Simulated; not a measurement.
Po+, 83 electrons, occupied as [Hg] 6p3. All-electron calculation, Dirac Kohn-Sham, PBE, spin-unpolarised, spherical densities, point nucleus; open shells fill j = l - 1/2 first. Program: a radial shooting solver on a logarithmic mesh with Libxc functionals.

Unscreened Slater integrals over Kohn-Sham orbitals (hartree). Large and small components are both included. Empty in this configuration: 7s1/2.

| integral | value |
|---|---|
| F0(6p3/2,6p3/2) | 0.32912 |
| F2(6p3/2,6p3/2) | 0.17776 |
| F0(6p3/2,6p1/2) | 0.34802 |
| G2(6p3/2,6p1/2) | 0.18145 |
| F0(6p3/2,6s1/2) | 0.37144 |
| G1(6p3/2,6s1/2) | 0.21511 |
| F0(6p3/2,5d5/2) | 0.40910 |
| F2(6p3/2,5d5/2) | 0.12241 |
| G1(6p3/2,5d5/2) | 0.042506 |
| G3(6p3/2,5d5/2) | 0.037122 |
| F0(6p3/2,7s1/2) | 0.20506 |
| G1(6p3/2,7s1/2) | 0.030034 |
| F0(6p1/2,6p1/2) | 0.37184 |
| F0(6p1/2,6s1/2) | 0.40249 |
| G1(6p1/2,6s1/2) | 0.26729 |
| F0(6p1/2,5d5/2) | 0.45532 |
| G3(6p1/2,5d5/2) | 0.057484 |
| F0(6p1/2,7s1/2) | 0.20856 |
| G1(6p1/2,7s1/2) | 0.019496 |
| F0(6s1/2,6s1/2) | 0.44438 |
| F0(6s1/2,5d5/2) | 0.52623 |
| G2(6s1/2,5d5/2) | 0.10875 |
| F0(6s1/2,7s1/2) | 0.21293 |
| G0(6s1/2,7s1/2) | 0.010047 |
| F0(5d5/2,5d5/2) | 0.75698 |
| F2(5d5/2,5d5/2) | 0.39703 |
| F4(5d5/2,5d5/2) | 0.26618 |
| F0(5d5/2,7s1/2) | 0.22203 |
| G2(5d5/2,7s1/2) | 0.0095340 |
| F0(7s1/2,7s1/2) | 0.16982 |

Run time: the calculation behind this needed 0.22 s of wall time on one thread (processor not recorded).
